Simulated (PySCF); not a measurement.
Series: molecular n-dopants and donors. All species are isolated molecules in the gas phase. Each species was relaxed from one start; no search for lower structures was made at this level. Strings in code marks are SMILES.

The HOMO from two functionals at the same geometries (B3LYP-D3(BJ)/def2-SVP), both in PySCF: PBE-D3(BJ)/def2-SVP and PBE0-D3(BJ)/def2-SVP. 

| species | PBE-D3(BJ)/def2-SVP (eV) |
|---|---|
| TTF `C1=CSC(=C2SC=CS2)S1` | -3.80 |
| dihydrodimethylphenazine `CN1c2ccccc2N(C)c2ccccc21` | -3.86 |
| dipyranylidene `C1=CC(=C2C=COC=C2)C=CO1` | -3.70 |

**Question.** What does PBE0-D3(BJ)/def2-SVP give for each?

**Answer.** 
- TTF `C1=CSC(=C2SC=CS2)S1`: -4.78
- dihydrodimethylphenazine `CN1c2ccccc2N(C)c2ccccc21`: -4.76
- dipyranylidene `C1=CC(=C2C=COC=C2)C=CO1`: -4.56
Over these rows, drawn at random from the members with no instability flagged (it was tested for open shells, ions and some series alone), PBE minus PBE0-D3(BJ): mean +0.91 eV, from +0.87 eV to +0.97 eV.
